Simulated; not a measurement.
Reactions of CH₃InO, SMILES `O=[CH][InH2]`.

Isolated molecules relaxed with PBE0-D4/def2-TZVP; ΔE leaves out vibrations. CCSD(T)/CBS is the MP2 limit (def2-TZVPP, def2-QZVPP) plus CCSD(T) − MP2 in def2-TZVPP, frozen cores. This one scheme is used for every species. def2 core potentials past Kr. For Ge, In, Se outer-core shells are correlated without core-valence functions, which leaves a few kJ/mol of doubt a bond. Scalar relativity is left out up to krypton. One conformer a species, not always the lowest.

```json
{"reaction": "`O=[CH][InH2]` + ethylmethylamine → `CC[N](C)[InH2]` + `C=O`", "CCSD(T)/CBS(def2) (eV)": "-0.59"}
{"reaction": "`O=[CH][InH2]` + `[SiH3]N[SiH3]` → `[SiH3][N]([SiH3])[InH2]` + `C=O`", "CCSD(T)/CBS(def2) (eV)": "?"}
{"reaction": "`O=[CH][InH2]` + `C[S][AlH][OH]` → `C[S][AlH][O][InH2]` + `C=O`", "CCSD(T)/CBS(def2) (eV)": "-0.93"}
{"reaction": "`O=[CH][InH2]` + `NBN` → `NBNC=O` + `[InH3]`", "CCSD(T)/CBS(def2) (eV)": "-0.55"}
{"reaction": "`O=[CH][InH2]` + `O=C(S)[SeH]` → `O=C[Se]C(=O)S` + `[InH3]`", "CCSD(T)/CBS(def2) (eV)": "-0.17"}
{"reaction": "`O=[CH][InH2]` + `[F][GeH3]` → `[F][GeH2][InH2]` + `C=O`", "CCSD(T)/CBS(def2) (eV)": "?"}
{"reaction": "`O=[CH][InH2]` + acetaldehyde → `C[C](=O)[InH2]` + `C=O`", "CCSD(T)/CBS(def2) (eV)": "-0.07"}
```

Task: Fill in the missing values. (An estimate is asked.)

Result: Computed: `O=[CH][InH2]` + `[SiH3]N[SiH3]` → `[SiH3][N]([SiH3])[InH2]` + `C=O`: -0.83 eV; `O=[CH][InH2]` + `[F][GeH3]` → `[F][GeH2][InH2]` + `C=O`: -0.79 eV.

Largest T1 diagnostic: 0.018, for `C[C](=O)[InH2]`.

Wall times of runs on species here (4 to 15 atoms): PBE0-D4/def2-TZVPP single point (17 runs), 0.35 to 7 s each; PBE0-D4/def2-TZVP relaxation (17 runs), 4.1 s to 4.1 min each; MP2/def2-QZVPP single point (13 runs), 8.5 to 47 s each; PBE0-D4/def2-TZVP vibrational analysis (17 runs), 4 s to 5.1 min each. They ran on 2 to 8 threads of various Arm Neoverse and Intel Xeon processors (where recorded). Some hosts were shared, so the times are rough. The program was a development build.
